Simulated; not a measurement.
Ideal-gas functions of CH3BF2, SMILES `BC(F)F` at 298.15 K and 1 bar, from a frequency run at PBE0-D4/def2-TZVP.

Molar mass 63.84 g/mol, point group Cs (symmetry number 1), electronic degeneracy 1, moments of inertia 51.758, 55.366, 99.385 u Å². Harmonic wavenumbers (cm⁻¹, unscaled): 164, 334, 335, 522, 769, 814, 1038, 1104, 1147, 1220, 1335, 1386, 2623, 2723, 2935.

Use S(trans) = R[1.5 ln M + 2.5 ln T − 1.1517]; rotational temperatures θ = 24.2544 K / I; S(rot) = R[ln(√π/σ · √(T³/θAθBθC)) + 1.5]; for each mode x = 1.438777 ν̃/T, S = R[x/(eˣ − 1) − ln(1 − e⁻ˣ)] and H = RT x/(eˣ − 1); 1 cm⁻¹ = 0.0119627 kJ/mol; R = 8.31446 J/(mol·K).

Question: By hand: the entropy, in J/(mol·K).

Answer: Translation 160.7. Rotation: θ = 0.4686, 0.4381, 0.244 K, giving 100.7. Vibration, mode by mode: 10.47, 5.19, 5.17, 2.53, 0.98, 0.82, 0.34, 0.26, 0.22, 0.16, 0.10, 0.08, 0.00, 0.00, 0.00, in all 26.3. Electronic 0.0. Sum 287.7 J/(mol·K).

Question: By hand: H − E and G − E in kJ/mol, counted from the electronic energy.

Answer: Zero-point energy ½ × 18449 × 0.0119627 = 110.3; thermal vibration 4.9; translation, rotation and pV give 4 RT = 9.9. H − E = 125.1 kJ/mol, and G − E = 125.1 − 298.15 × 287.7/1000 = 39.3 kJ/mol.

Vibration gives 9 % of the entropy.

Wall-clock times of runs on this molecule (7 atoms): PBE0-D4/def2-TZVP relaxation, 18 s; PBE0-D4/def2-TZVP vibrational analysis, 67 s. They ran on 2 threads of Arm Neoverse V1. The hosts were shared, and the program was a development build.
